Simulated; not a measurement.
All-electron atom: the uranium ion U4+ in [Rn] 5f2. All-electron calculation, non-relativistic Kohn-Sham, PBE, spin-polarised, spherical densities, point nucleus; open shells are filled with parallel spins first (spin-orbit coupling, left out, can overturn this in heavy ions); relativity is left out, which matters for an element this heavy. Program: a radial shooting solver on a logarithmic mesh with Libxc functionals.

Unscreened Slater integrals over Kohn-Sham orbitals (cm^-1). They are taken over the spin-up orbitals.

integral,value
"F0(5f,5f)",163370
"F2(5f,5f)",82697
"F4(5f,5f)",54342
"F6(5f,5f)",39999
"F0(5f,6p)",126010
"F2(5f,6p)",54776
"G2(5f,6p)",32234
"G4(5f,6p)",24704
"F0(5f,6s)",134800
"G3(5f,6s)",34370
"F0(5f,5d)",187030
"F2(5f,5d)",91125
"F4(5f,5d)",59292
"G1(5f,5d)",109630
"G3(5f,5d)",68030
"G5(5f,5d)",48630
"F0(6p,6p)",110400
"F2(6p,6p)",61036
"F0(6p,6s)",115300
"G1(6p,6s)",79826
"F0(6p,5d)",134340
"F2(6p,5d)",44200
"G1(6p,5d)",11746
"G3(6p,5d)",11759
"F0(6s,6s)",121200
"F0(6s,5d)",145240
"G2(6s,5d)",16439
"F0(5d,5d)",225310
"F2(5d,5d)",119910
"F4(5d,5d)",81850

Derived for the open shells (J is the average intra-shell exchange parameter used in DFT+U). 5f: F4/F2 = 0.657, F6/F2 = 0.484, J = (286 F2 + 195 F4 + 250 F6)/6435 = 6876 cm^-1.

The calculation behind this needed 0.27 s (wall time) on one thread (processor not recorded).
